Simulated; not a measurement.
Start from `OC(F)=[Se]` and change one atom or group to get `FC(Cl)=[Se]`.

PBE0-D4/def2-TZVP geometries, multiplicity 1. Each molecule was computed in one conformer, which needn't be the lowest.

Scalar relativity is left out up to krypton. Spin–orbit coupling is left out; it splits and shifts lone-pair levels of the heavy atoms by tenths of an eV.

```tsv
property	`OC(F)=[Se]`
HOMO energy (PBE/def2-TZVPP) / eV	-5.76
HOMO energy (ωB97M-V/def2-TZVPP) / eV	-9.12
size of the dipole moment (PBE/def2-TZVPP) / D	2.00
HOMO–LUMO gap (PBE0/def2-TZVPP) / eV	5.20
HOMO–LUMO gap (ωB97M-V/def2-TZVPP) / eV	9.55
zero-point energy (PBE0-D4/def2-TZVP) / kJ/mol	62.6
```

Problem. Give the same properties after the change, and the shifts. (An estimate is asked.)

Solution. The calculation gave: 
```csv
property,`FC(Cl)=[Se]`,shift
HOMO energy (PBE/def2-TZVPP) / eV,-5.95,-0.19
HOMO energy (ωB97M-V/def2-TZVPP) / eV,-9.31,-0.19
size of the dipole moment (PBE/def2-TZVPP) / D,0.78,-1.22
HOMO–LUMO gap (PBE0/def2-TZVPP) / eV,4.40,-0.80
HOMO–LUMO gap (ωB97M-V/def2-TZVPP) / eV,8.67,-0.88
zero-point energy (PBE0-D4/def2-TZVP) / kJ/mol,23.7,-38.9
```

With PBE0 the HOMO falls by 0.20 eV and the LUMO falls by 1.00 eV, so the gap narrows by about 0.80 eV. PBE moves the HOMO by -0.19 eV and ωB97M-V by -0.19 eV. The zero-point energy changes by -38.9 kJ/mol with -3 modes. Dipoles are sizes alone; their direction can turn.

Positive LUMOs are unbound, so they and the gaps depend on the basis.

Wall times of runs on species here (4 to 5 atoms): PBE0-D4/def2-TZVPP single point (2 runs), 1.3 to 2.5 s each; B97M-V/def2-TZVPP single point (2 runs), 3.3 to 7 s each; wB97M-V/def2-TZVPP single point (2 runs), 4.5 to 11 s each; PBE0-D4/def2-TZVP relaxation (2 runs), 13 to 24 s each; PBE0-D4/def2-TZVP vibrational analysis (2 runs), 33 to 70 s each. They ran on 2 threads of Arm Neoverse V1 or Intel Xeon Platinum 8559C. The hosts were shared, and the program was a development build.
